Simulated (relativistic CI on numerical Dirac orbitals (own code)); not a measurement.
**Sensitivity of the levels of Th³⁴⁺ to α and to the nuclear radius**

Method of calculation: Dirac-Coulomb-Breit CI, orbitals from a KLI potential per configuration, derivatives by finite differences, unscaled Slater integrals, QED left out (own radial code, finite nucleus).

Configuration list (outside the closed core [Ar] 3d10 4p6 4d10): 4s2 4f10, 4s2 4f9 5s, 4s2 4f8 5s2, 4s 4f11, 4f12. Levels of other configurations are missing.

With x = (α/α₀)² − 1 an excitation energy changes as ω = ω₀ + qx; K = 2q/ω₀ is the relative enhancement. Terms are leading LS components, so labels can repeat. The field-shift factor is F = δν/δ⟨r²⟩ for the transition from the lowest level.

Lowest level 4s2 4f10 5I_8.

```tsv
Level	ω₀ (cm⁻¹)	q (cm⁻¹)	F (GHz/fm²)
4s2 4f10 3G_5	48195.1	-1156	0.833
4s2 4f10 3D_2	57258.7	-3842	0.771
4s2 4f10 3H_6	69099.2	19010	2.88
4s2 4f10 5I_7	73066.6	77680	7.54
4s2 4f10 3F_4	84996.2	11740	2.61
4s2 4f10 3F_4	92610.6	11320	2.7
4s2 4f10 5I_8	104059.4	66720	7.37
4s2 4f10 5F_5	114012.2	84520	8.87
4s2 4f10 5S_2	115888.5	41410	5.53
4s2 4f10 5G_6	121118.5	81230	8.79
4s2 4f10 3G_4	121458.8	73290	8.14
4s2 4f10 5F_3	129083.3	78440	8.69
4s2 4f10 3D_1	131320.9	76120	8.53
4s2 4f10 3L_9	131954.0	68530	8.14
4s2 4f10 3F_2	136926.1	58840	7.31
4s2 4f10 5G_5	139138.6	85690	9.48
4s2 4f10 3K_7	143867.9	80820	9.28
4s2 4f10 3M_10	152589.3	70430	8.77
4s2 4f10 5D_4	153222.7	85730	9.78
4s2 4f10 3F_3	155431.1	79480	9.32
4s2 4f10 3K_6	164157.4	89760	10.4
4s2 4f10 3I_5	171823.0	83440	10
4s2 4f10 3H_6	176065.7	131400	13.8
```

At this charge energies of transitions that change n are usually good to better than 1 %, and those within a shell (Δn = 0) to a few per cent. Terms inside the open d or f shell come out 10 to 20 % too wide with unscaled integrals.

Problem. Which transition from the lowest level has the largest |K|?

Solution. 4s2 4f10 5I_7 at 73066.6 cm⁻¹, K = 2.13.
